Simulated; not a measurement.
Basis-set extrapolation for C2H7BClN, SMILES `CC(Cl)BN` (PBE0-D4/def2-TZVP geometry, frozen core, the Gaussian-basis code of the program). Multiplicity 1, RHF reference.

|  | def2-TZVPP | def2-QZVPP |
| --- | --- | --- |
| HF | -618.571546 | -618.591872 |
| MP2 correlation | -0.854236 | -0.917510 |
| CCSD(T) correlation | -0.943861 | not run |

Energies in hartree. Use E(X) = E(∞) + A·exp(−7.88·√X) for Hartree–Fock and E(X) = E(∞) + B·X^(−2.97) for correlation, with X = 3 and 4, and add CCSD(T) minus MP2 of the smaller set to the MP2 limit.

Task: What is the CCSD(T) energy at the basis-set limit?

Result: HF limit: -618.591872 + (-0.020326) × 0.13774 = -618.59467. MP2 limit: -0.917510 + (-0.063274) × 0.74074 = -0.96438. Higher-order term: -0.943861 − (-0.854236) = -0.08962. Total: -619.64867 hartree, 349.9 kJ/mol below CCSD(T)/def2-TZVPP.

Wall-clock times of runs on this molecule (12 atoms): PBE0-D4/def2-TZVPP single point, 2.9 s; PBE0-D4/def2-TZVP vibrational analysis, 2.8 min. They ran on 4 threads of Arm Neoverse V1 (where recorded). Some hosts were shared, so the times are rough. The program was a development build.
